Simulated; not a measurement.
Gas-phase electronic energies from the program, PBE0-D4/def2-TZVP geometries. CCSD(T)/CBS adds triple-zeta CCSD(T) − MP2 to the extrapolated MP2 energy (def2 sets, frozen cores). This one scheme is used for every species. Functionals use def2-TZVPP. B3LYP here is the variant with VWN-RPA as its local correlation; programs differ in this. def2 core potentials past Kr. For Sn outer-core shells are correlated without core-valence functions, which leaves a few kJ/mol of doubt a bond.

Consider the hydrogenolysis of a C–C bond: `C#C[CH](Cl)[SnH3]` + H₂ → `Cl[CH2][SnH3]` + `C#C`.

**Question.** Is it downhill or uphill in electronic energy at CCSD(T)/CBS, and by how much? (Estimate.)

**Answer.** The program gave: Downhill: ΔE = -41.1 kJ/mol.

**Question.** What do these levels give: B3LYP-D4, ωB97M-V, B3LYP, SCS-MP2/def2-TZVPP, CCSD(T)/def2-TZVPP, HF/def2-QZVPP? (An estimate is asked.)

**Answer.** Computed: B3LYP-D4 -34.5, ωB97M-V -41.6, B3LYP -46.4, SCS-MP2/def2-TZVPP -38.0, CCSD(T)/def2-TZVPP -41.2, HF/def2-QZVPP -66.8 kJ/mol.

Largest T1 diagnostic among the species: 0.013.

From PBE to PBE0 (25 % exact exchange), in def2-TZVPP and without D4, ΔE moves by −6.4 kJ/mol. The D4 term adds +11.9 kJ/mol with B3LYP and +6.6 kJ/mol with PBE0; it sums over pairs of atoms, weighted by their polarisabilities, and B3LYP, whose exchange is more repulsive, gets the larger term.

Wall-clock times of runs on species here (2 to 10 atoms): B97M-V/def2-TZVPP single point (3 runs), 0.15 to 9 s each on 2 threads; CCSD(T)/def2-TZVPP single point (4 runs), 0.1 s to 3.1 min each on 2 to 4 threads. The processor was Arm Neoverse V2 (where recorded). Some hosts were shared, so the times are rough. The program was a development build.
